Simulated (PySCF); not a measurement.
# Two-component Hartree-Fock for Bk⁵³⁺ (berkelium, charge +53)

Start: [Kr] 4d8; 4d3/2 filled at m_j = -3/2, -1/2, +1/2, +3/2; 4d5/2 filled at m_j = -1/2, +1/2, +3/2, +5/2. Calculated with PySCF 2.14 in an even-tempered Gaussian basis (16 s from 8.3 bohr⁻², ratio 2.8; 14 p from 11 bohr⁻², ratio 2.8; 9 d from 11 bohr⁻², ratio 2.8; 3 f from 45 bohr⁻², ratio 3): generalised Hartree-Fock with the X2C-1e Hamiltonian and a Gaussian nucleus; one run each with spin-orbit coupling (SO) switched off, then screened by Boettger's factors.

```tsv
spinor shell	electrons	ε, spin-free (eV)	ε, screened SO (eV)	weight of nominal j (screened SO)	rms radius, screened SO (bohr)
1s1/2	2	-135164.0	-135050.9	1.000	0.0140
2s1/2	2	-28192.0	-28154.8	1.000	0.0571
2p1/2	2	-23548.7	-27273.4	1.000	0.0475
3s1/2	2	-9301.6	-9288.5	1.000	0.145
3p1/2	2	-8001.6	-8891.9	1.000	0.137
3p3/2	4	-8001.6	-7685.0	1.000	0.156
3d3/2	4	-6948.7	-7088.3	1.000	0.135
3d5/2	6	-6948.7	-6846.6	1.000	0.140
4s1/2	2	-4152.0	-4147.2	1.000	0.300
4p1/2	2	-3678.4	-3972.4	1.000	0.297
4p3/2	4	-3678.4	-3571.8	1.000	0.332
4d3/2	4	-3270.7	-3314.2	0.998	0.314
4d5/2	4	-3270.7	-3237.3	0.999	0.322
```

Question: Where does 2p3/2 lie, and what is the 2p spin-orbit splitting (screened SO)?

Answer: At -22277.8 eV, 4995.7 eV above 2p1/2.

```csv
quantity,spin-free,screened SO
E (hartree),-29999.38024,-30125.03080
M_J,4,4
⟨J²⟩,20.000,20.001
⟨L²⟩,12.000,13.587
⟨S²⟩,2.000,1.979
```

Each row is a mean over spinors that exchange with the open shell spreads, by up to 28.082 eV (4p3/2).

Breit and QED terms are absent; they matter most for the inner s and p1/2 levels.

Densities and radii are taken from the X2C orbitals without a picture-change correction, which distorts them close to the nucleus.

Without spin-orbit coupling the j labels of p, d and f shells carry no meaning; the spin-free column gives the mean over the occupied spinors of each nl shell.

Of two timed runs behind this, the shorter took 9 s of wall time and the longer 18 s, on one thread of Arm Neoverse V1. The hosts were shared with other jobs, which can slow a run. Work shared with other runs, such as the integrals, isn't counted.
